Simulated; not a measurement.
# Nudged elastic band run: ClFH₅W

The input (input.yaml):

```yaml
crystal:
  periodic: [false, false, false]
  atoms:
    - { symbol: W, position_ang: [-0.118801, -0.065715, 1.005829] }
    - { symbol: F, position_ang: [0.87959, 1.397613, 1.655172] }
    - { symbol: H, position_ang: [1.097466, 0.567152, -0.599363] }
    - { symbol: H, position_ang: [0.465988, 1.025962, -0.704649] }
    - { symbol: H, position_ang: [-1.524511, 0.38184, 0.186929] }
    - { symbol: H, position_ang: [0.821147, -1.376523, 0.508379] }
    - { symbol: H, position_ang: [-0.459025, -0.795073, -0.488454] }
    - { symbol: Cl, position_ang: [-1.161853, -1.135258, 2.716159] }
magnetization:
  spin_polarized: true
  initial_magnetization: 1
basis:
  gaussian: { orbitals: def2-SVP }
hamiltonian:
  xc: b3lyp
  dispersion: d4
neb:
  order_check: false
  images: 5
  f_tol: 0.03
  max_iterations: 45
  final_atoms:
    - { symbol: W, position_ang: [-0.04928882, 0.46330313, 0.86507045] }
    - { symbol: F, position_ang: [-0.27038461, 2.12890443, 1.65709228] }
    - { symbol: H, position_ang: [0.6967597, -1.10749838, -0.13019197] }
    - { symbol: H, position_ang: [1.41425253, 0.52536294, 0.01376246] }
    - { symbol: H, position_ang: [-1.46417448, -0.24892685, 0.28166432] }
    - { symbol: H, position_ang: [-0.09365579, -1.25798921, -0.16324001] }
    - { symbol: H, position_ang: [-0.28394397, 0.61442376, -0.81348494] }
    - { symbol: Cl, position_ang: [0.05043645, -1.11758181, 2.56932941] }
  initial_path:
    images:
      - { positions_ang: [[-0.118801, -0.065715, 1.005829], [0.87959, 1.397613, 1.655172], [1.097466, 0.567152, -0.599363], [0.465988, 1.025962, -0.704649], [-1.524511, 0.38184, 0.186929], [0.821147, -1.376523, 0.508379], [-0.459025, -0.795073, -0.488454], [-1.161853, -1.135258, 2.716159]] }
      - { positions_ang: [[-0.07075659, -0.06615559, 0.67215987], [0.5616926, 0.99710774, 1.79874688], [1.30779178, 0.43402973, -0.38074013], [0.24369285, 1.22503244, -0.5429994], [-1.57560029, 0.15394042, 0.10899854], [0.6312853, -1.50343095, 0.41536714], [-0.27042541, -0.62423401, -0.89219531], [-0.82767924, -0.61629179, 3.10066442]] }
      - { positions_ang: [[-0.02271218, -0.06659618, 0.33849074], [0.24379519, 0.59660248, 1.94232176], [1.51811755, 0.30090747, -0.16211727], [0.0213977, 1.42410287, -0.3813498], [-1.62668958, -0.07395916, 0.03106808], [0.44142361, -1.63033889, 0.32235528], [-0.08182582, -0.45339502, -1.29593663], [-0.49350549, -0.09732558, 3.48516983]] }
      - { positions_ang: [[0.02533223, -0.06703676, 0.00482161], [-0.07410221, 0.19609722, 2.08589665], [1.72844333, 0.1677852, 0.0565056], [-0.20089745, 1.62317331, -0.2197002], [-1.67777886, -0.30185873, -0.04686238], [0.25156191, -1.75724684, 0.22934342], [0.10677377, -0.28255602, -1.69967794], [-0.15933173, 0.42164063, 3.86967525]] }
      - { positions_ang: [[0.00045855, 0.1097432, 0.29157122], [-0.13952968, 0.84036629, 1.94296186], [1.38454879, -0.25730932, -0.00572692], [0.33748588, 1.25723652, -0.14187931], [-1.6065774, -0.28421477, 0.06264652], [0.13648934, -1.59082763, 0.09848227], [-0.02346548, 0.01643724, -1.40428028], [-0.089409, -0.09143352, 3.43622663]] }
      - { positions_ang: [[-0.02441514, 0.28652316, 0.57832083], [-0.20495714, 1.48463536, 1.80002707], [1.04065425, -0.68240385, -0.06795944], [0.8758692, 0.89129973, -0.06405842], [-1.53537594, -0.26657081, 0.17215542], [0.02141678, -1.42440842, -0.03237887], [-0.15370473, 0.3154305, -1.10888261], [-0.01948628, -0.60450767, 3.00277802]] }
      - { positions_ang: [[-0.04928882, 0.46330313, 0.86507045], [-0.27038461, 2.12890443, 1.65709228], [0.6967597, -1.10749838, -0.13019197], [1.41425253, 0.52536294, 0.01376246], [-1.46417448, -0.24892685, 0.28166432], [-0.09365579, -1.25798921, -0.16324001], [-0.28394397, 0.61442376, -0.81348494], [0.05043645, -1.11758181, 2.56932941]] }
```

Run as:

```bash
$ dft run input.yaml --threads 2 --pin off --max-ram 3072MiB --backend cpu --events-out ev --progress --plain --runs-dir out
```

Output, in part (warnings, iteration lines):

```
NEB end point (image 0): max|allowed force component| = 1.020e-2 eV/Å (the criterion of neb.relax_end_points is 1.000e-2)
NEB end point (image 6): max|allowed force component| = 1.618e-2 eV/Å (the criterion of neb.relax_end_points is 1.000e-2)
NEB iter   1: max|band force component| = 1.464e1 eV/Å  barrier→ = 11.0299 eV  barrier← = 11.0936 eV  Δτ_max = 0.1961 Å  (2182 SCF iters)
NEB iter   2: max|band force component| = 5.264e0 eV/Å  barrier→ = 9.0003 eV  barrier← = 9.0640 eV  Δτ_max = 0.1998 Å  (464 SCF iters)
NEB iter   3: max|band force component| = 6.424e0 eV/Å  barrier→ = 7.0229 eV  barrier← = 7.0866 eV  Δτ_max = 0.1026 Å  (429 SCF iters)
NEB iter   4: max|band force component| = 2.723e0 eV/Å  barrier→ = 5.9586 eV  barrier← = 6.0223 eV  Δτ_max = 0.2000 Å  (337 SCF iters)
NEB iter   5: max|band force component| = 1.930e0 eV/Å  barrier→ = 4.8778 eV  barrier← = 4.9416 eV  Δτ_max = 0.2000 Å  (294 SCF iters)
NEB iter   6: max|band force component| = 9.470e-1 eV/Å  barrier→ = 4.4118 eV  barrier← = 4.4755 eV  Δτ_max = 0.1951 Å  (303 SCF iters)
NEB iter   7: max|band force component| = 1.231e0 eV/Å  barrier→ = 4.4539 eV  barrier← = 4.5176 eV  Δτ_max = 0.1013 Å  (355 SCF iters)
NEB iter   8: max|band force component| = 7.510e-1 eV/Å  barrier→ = 4.3015 eV  barrier← = 4.3652 eV  Δτ_max = 0.1003 Å  (303 SCF iters)
NEB iter   9: max|band force component| = 4.349e-1 eV/Å  barrier→ = 4.1878 eV  barrier← = 4.2515 eV  CI = image 3  Δτ_max = 0.0998 Å  (349 SCF iters)
NEB iter  10: max|band force component| = 4.047e-1 eV/Å  barrier→ = 4.1132 eV  barrier← = 4.1770 eV  CI = image 3  Δτ_max = 0.1010 Å  (366 SCF iters)
NEB iter  11: max|band force component| = 4.738e-1 eV/Å  barrier→ = 4.0752 eV  barrier← = 4.1390 eV  CI = image 3  Δτ_max = 0.1007 Å  (361 SCF iters)
NEB iter  12: max|band force component| = 5.039e-1 eV/Å  barrier→ = 4.0418 eV  barrier← = 4.1056 eV  CI = image 3  Δτ_max = 0.1007 Å  (374 SCF iters)
NEB iter  13: max|band force component| = 6.272e-1 eV/Å  barrier→ = 4.0228 eV  barrier← = 4.0866 eV  CI = image 3  Δτ_max = 0.1008 Å  (383 SCF iters)
NEB iter  14: max|band force component| = 6.704e-1 eV/Å  barrier→ = 3.9871 eV  barrier← = 4.0509 eV  CI = image 3  Δτ_max = 0.2000 Å  (283 SCF iters)
NEB iter  15: max|band force component| = 8.648e-1 eV/Å  barrier→ = 3.9285 eV  barrier← = 3.9923 eV  CI = image 3  Δτ_max = 0.2000 Å  (339 SCF iters)
NEB iter  16: max|band force component| = 1.049e0 eV/Å  barrier→ = 3.8398 eV  barrier← = 3.9036 eV  CI = image 3  Δτ_max = 0.2000 Å  (288 SCF iters)
NEB iter  17: max|band force component| = 1.025e0 eV/Å  barrier→ = 3.7774 eV  barrier← = 3.8411 eV  CI = image 2  Δτ_max = 0.2000 Å  (301 SCF iters)
NEB iter  18: max|band force component| = 7.053e0 eV/Å  barrier→ = 3.8278 eV  barrier← = 3.8915 eV  CI = image 4  Δτ_max = 0.1052 Å  (300 SCF iters)
NEB iter  19: max|band force component| = 1.542e0 eV/Å  barrier→ = 4.0753 eV  barrier← = 4.1390 eV  CI = image 4  Δτ_max = 0.2000 Å  (291 SCF iters)
NEB iter  20: max|band force component| = 2.641e0 eV/Å  barrier→ = 3.9852 eV  barrier← = 4.0490 eV  CI = image 4  Δτ_max = 0.1012 Å  (302 SCF iters)
NEB iter  21: max|band force component| = 4.785e0 eV/Å  barrier→ = 3.9454 eV  barrier← = 4.0091 eV  CI = image 4  Δτ_max = 0.1003 Å  (292 SCF iters)
NEB iter  22: max|band force component| = 4.496e0 eV/Å  barrier→ = 3.9069 eV  barrier← = 3.9707 eV  CI = image 4  Δτ_max = 0.2000 Å  (245 SCF iters)
NEB iter  23: max|band force component| = 1.661e0 eV/Å  barrier→ = 3.8370 eV  barrier← = 3.9007 eV  CI = image 4  Δτ_max = 0.2000 Å  (258 SCF iters)
NEB iter  24: max|band force component| = 2.979e0 eV/Å  barrier→ = 3.7452 eV  barrier← = 3.8090 eV  CI = image 4  Δτ_max = 0.1006 Å  (235 SCF iters)
NEB iter  25: max|band force component| = 1.017e0 eV/Å  barrier→ = 3.6875 eV  barrier← = 3.7513 eV  CI = image 4  Δτ_max = 0.1016 Å  (220 SCF iters)
NEB iter  26: max|band force component| = 1.120e0 eV/Å  barrier→ = 3.6249 eV  barrier← = 3.6887 eV  CI = image 4  Δτ_max = 0.2000 Å  (242 SCF iters)
NEB iter  27: max|band force component| = 3.622e0 eV/Å  barrier→ = 3.1632 eV  barrier← = 3.2270 eV  CI = image 4  Δτ_max = 0.1022 Å  (250 SCF iters)
NEB iter  28: max|band force component| = 3.066e0 eV/Å  barrier→ = 2.7026 eV  barrier← = 2.7663 eV  CI = image 4  Δτ_max = 0.1006 Å  (216 SCF iters)
NEB iter  29: max|band force component| = 2.903e0 eV/Å  barrier→ = 2.3324 eV  barrier← = 2.3962 eV  CI = image 4  Δτ_max = 0.2000 Å  (202 SCF iters)
NEB iter  30: max|band force component| = 2.924e0 eV/Å  barrier→ = 1.6611 eV  barrier← = 1.7248 eV  CI = image 4  Δτ_max = 0.2000 Å  (210 SCF iters)
NEB iter  31: max|band force component| = 2.912e0 eV/Å  barrier→ = 1.2507 eV  barrier← = 1.3144 eV  CI = image 4  Δτ_max = 0.2000 Å  (215 SCF iters)
NEB iter  32: max|band force component| = 4.777e0 eV/Å  barrier→ = 1.1202 eV  barrier← = 1.1839 eV  CI = image 4  Δτ_max = 0.0990 Å  (209 SCF iters)
NEB iter  33: max|band force component| = 2.001e0 eV/Å  barrier→ = 1.0054 eV  barrier← = 1.0691 eV  CI = image 4  Δτ_max = 0.2000 Å  (193 SCF iters)
NEB iter  34: max|band force component| = 7.232e-1 eV/Å  barrier→ = 0.8722 eV  barrier← = 0.9360 eV  CI = image 4  Δτ_max = 0.1973 Å  (207 SCF iters)
NEB iter  35: max|band force component| = 6.783e-1 eV/Å  barrier→ = 0.7034 eV  barrier← = 0.7672 eV  CI = image 4  Δτ_max = 0.1990 Å  (202 SCF iters)
NEB iter  36: max|band force component| = 6.248e-1 eV/Å  barrier→ = 0.5760 eV  barrier← = 0.6397 eV  CI = image 4  Δτ_max = 0.0994 Å  (196 SCF iters)
NEB iter  37: max|band force component| = 5.369e-1 eV/Å  barrier→ = 0.5027 eV  barrier← = 0.5665 eV  CI = image 4  Δτ_max = 0.1025 Å  (188 SCF iters)
NEB iter  38: max|band force component| = 7.491e-1 eV/Å  barrier→ = 0.5383 eV  barrier← = 0.6021 eV  CI = image 4  Δτ_max = 0.0983 Å  (200 SCF iters)
NEB iter  39: max|band force component| = 6.665e-1 eV/Å  barrier→ = 0.4052 eV  barrier← = 0.4690 eV  CI = image 4  Δτ_max = 0.0997 Å  (197 SCF iters)
NEB iter  40: max|band force component| = 8.107e-1 eV/Å  barrier→ = 0.3447 eV  barrier← = 0.4084 eV  CI = image 4  Δτ_max = 0.1991 Å  (195 SCF iters)
NEB iter  41: max|band force component| = 2.154e0 eV/Å  barrier→ = 0.2232 eV  barrier← = 0.2869 eV  CI = image 5  Δτ_max = 0.2000 Å  (195 SCF iters)
NEB iter  42: max|band force component| = 2.216e0 eV/Å  barrier→ = 0.3362 eV  barrier← = 0.4000 eV  CI = image 5  Δτ_max = 0.1995 Å  (204 SCF iters)
NEB iter  43: max|band force component| = 2.316e0 eV/Å  barrier→ = 0.3793 eV  barrier← = 0.4430 eV  CI = image 5  Δτ_max = 0.2000 Å  (207 SCF iters)
NEB iter  44: max|band force component| = 1.622e0 eV/Å  barrier→ = 0.3535 eV  barrier← = 0.4172 eV  CI = image 5  Δτ_max = 0.2000 Å  (201 SCF iters)
NEB iter  45: max|band force component| = 9.472e-1 eV/Å  barrier→ = 0.3475 eV  barrier← = 0.4112 eV  CI = image 5  Δτ_max = 0.1860 Å  (198 SCF iters)
Error: NEB band did not converge after 45 iterations: max|band force component| = 9.47e-1 eV/Å (threshold 3.0e-2); raise `neb.max_iterations` in a new run, which can start from the last band evaluated (`neb.initial_path`, with `crystal.atoms` and `neb.final_atoms` set to its first and last images), …
```

The run ended unconverged. The band didn't meet its force threshold, so its energies are provisional: the largest band force was still 0.95 eV/Å, and over the last iterations the top moved between 0.35 and 0.38 eV. Neighbouring images lie up to 2.3 Å apart, so the band is torn or far too coarse. Inner images lie below an end point, which means an intermediate or an end that isn't the lowest structure nearby.

Final band (atoms are numbered from 1 in the order of the input):

```tsv
image	path coordinate (Å)	energy (kJ/mol)	H3–H4 (Å)	H3–H6 (Å)
0	0.00	0.0	0.79	2.25
1	2.32	19.8	1.62	1.77
2	4.64	-4.4	1.76	1.95
3	6.96	7.4	2.73	2.96
4	9.28	27.8	2.10	2.46
5	11.26	33.5	2.53	0.92
6	13.36	-6.2	1.79	0.81
```

The run took 21 min on 2 threads of Arm Neoverse V1 (shared host), peak memory 0.33 GiB.
